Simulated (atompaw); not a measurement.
## Building the PAW (atompaw) potential for Np (PBEsol, scalar-relativistic).

The input file (atompaw 4.2.0.5):

```
Np 93
GGA-PBESOL scalarrelativistic loggrid 2001 logderivrange -6 5 276
7 7 6 5 0 0
7 1 0
6 2 1
5 3 4
0 0 0
c
c
c
c
c
v
v
c
c
c
c
v
v
c
c
c
v
c
v
3
2.80 2.40 1.95 2.40
n
n
y
3.65
n
y
0.5
n
bloechl sinc
4 -0.5 troulliermartins
PWSCFOUT
UPFDX 0.0125d0 UPFXMIN -7.d0 UPFZMESH 93.d0
END
```

Command:

```bash
atompaw < Np.input > Np.log
```

Output (summary file):

```
Completed calculations for Np (AE)

 Exchange-correlation type: GGA, Perdew-Burke-Ernzerhof modified (PBEsol)

 Radial integration grid is logarithmic
 r0 =   7.4649135E-05 h =   6.9423696E-03   n =      2001 rmax =   8.0000000E+01

 Scalar relativistic calculation

 AEatom converged in  35 iterations
   nz     =  93.00
   delta  =       1.364126470371E-13

 All Electron Orbital energies:
  n  l      occupancy      energy
  1  0      2.0000000E+00 -8.7604479E+03
  2  0      2.0000000E+00 -1.6448476E+03
  3  0      2.0000000E+00 -4.1683141E+02
  4  0      2.0000000E+00 -1.0695752E+02
  5  0      2.0000000E+00 -2.3958458E+01
  6  0      2.0000000E+00 -3.6758659E+00
  7  0      2.0000000E+00 -3.1877820E-01
  2  1      6.0000000E+00 -1.3603936E+03
  3  1      6.0000000E+00 -3.3813617E+02
  4  1      6.0000000E+00 -8.1278347E+01
  5  1      6.0000000E+00 -1.5969318E+01
  6  1      6.0000000E+00 -1.7648681E+00
  7  1      0.0000000E+00 -8.1682216E-02
  3  2      1.0000000E+01 -2.7125635E+02
  4  2      1.0000000E+01 -5.5915328E+01
  5  2      1.0000000E+01 -7.6885896E+00
  6  2      1.0000000E+00 -1.6806251E-01
  4  3      1.4000000E+01 -2.9167497E+01
  5  3      4.0000000E+00 -3.1531656E-01

 Total energy
   Total                    :   -57520.71045975074230

 ---
 Completed calculations for Np (SC)

 Exchange-correlation type: GGA, Perdew-Burke-Ernzerhof modified (PBEsol)

 Radial integration grid is logarithmic
 r0 =   7.4649135E-05 h =   6.9423696E-03   n =      2001 rmax =   8.0000000E+01

 Scalar relativistic calculation

 SCatom converged in   4 iterations
   nz     =  93.00
   delta  =       2.107924470443E-13

 Valence Electron Orbital energies:
  n  l      occupancy      energy
   6  0      2.0000000E+00 -3.6758659E+00
   7  0      2.0000000E+00 -3.1877820E-01
   6  1      6.0000000E+00 -1.7648681E+00
   7  1      0.0000000E+00 -8.1682223E-02
   6  2      1.0000000E+00 -1.6806251E-01
   5  3      4.0000000E+00 -3.1531656E-01

 Total energy
   Total                    :   -57520.71045974130539
   Valence                  :    -1048.56818533190108

 PAW parameters:
       lmax =            3
         rc =    2.8172998552548254
        irc =         1519
   rc_shape =    2.4015151247565392
    rc_vloc =    1.9499847556215462
    rc_core =    2.4015151247565392
   Vloc: Norm-conserving Troullier-Martins with l= 4;e=  -5.0000E-01
   Projector type: Bloechl + Gram-Schmidt ortho.
   Sinc^2 compensation charge shape zeroed at   2.4015E+00

 Number of basis functions     8
 No.   n  nodes  l      Energy         Cp coeff         Occ
  1    6    5    0   -0.3675866E+01 -0.1683385E+02  0.2000000E+01
  2    7    6    0   -0.3187782E+00 -0.1985322E+02  0.2000000E+01
  3    6    4    1   -0.1764868E+01 -0.1325514E+02  0.6000000E+01
  4    7    5    1   -0.8168222E-01 -0.1544992E+02  0.0000000E+00
  5    6    3    2   -0.1680625E+00 -0.9151363E+01  0.1000000E+01
  6  999    4    2    0.3650000E+01 -0.1408138E+02  0.0000000E+00
  7    5    1    3   -0.3153166E+00  0.1828950E+01  0.4000000E+01
  8  999    2    3    0.5000000E+00  0.2793574E+01  0.0000000E+00

 Eigenvalues of overlap operator (in the basis of projectors):
    1        3.53769951E-03
    2        3.08599162E-02
    3        1.29667792E-01
    4        6.91256510E-01
    5        8.38937104E-01
    6        1.44529609E+00
    7        3.81926827E+00
    8        7.10788204E+00

 Orbital leakage outside PAW augmentation regions
   orb  is_core?  %out_of_sphere
   1 0    T           0.00
   2 0    T           0.00
   3 0    T           0.00
   4 0    T           0.00
   5 0    T           0.00
   6 0    F           0.80
   7 0    F          81.81
   2 1    T           0.00
   3 1    T          -0.00
   4 1    T           0.00
   5 1    T           0.00
   6 1    F           5.86
   7 1    F          96.18
   3 2    T           0.00
   4 2    T          -0.00
   5 2    T           0.00
   6 2    F          54.21
   4 3    T           0.00
   5 3    F           4.58

 Summary of PAW energies
   Total valence energy     :  -1048.56818511385200
   Smooth energy            :  -1333.29688013575014
   One center               :    284.72869502189826
   Smooth kinetic           :    261.93167432695259
   Vloc energy              :  -1598.60643162497831
   Smooth exch-corr         :   -173.19614530695333
   One-center xc            :   -775.28268652688496

  Detected negative values for pseudo core + nhat
    which may cause trouble
  Please try reducing rc_core and or adjusting compensation charge shape
```

Note: ghost state, extra bound levels that the all-electron valence spectrum of the same l lacks: s at -31.9 eV. A true bound ghost makes a file unfit for plane-wave use.

The run took about 14 s on one core of a shared server CPU.
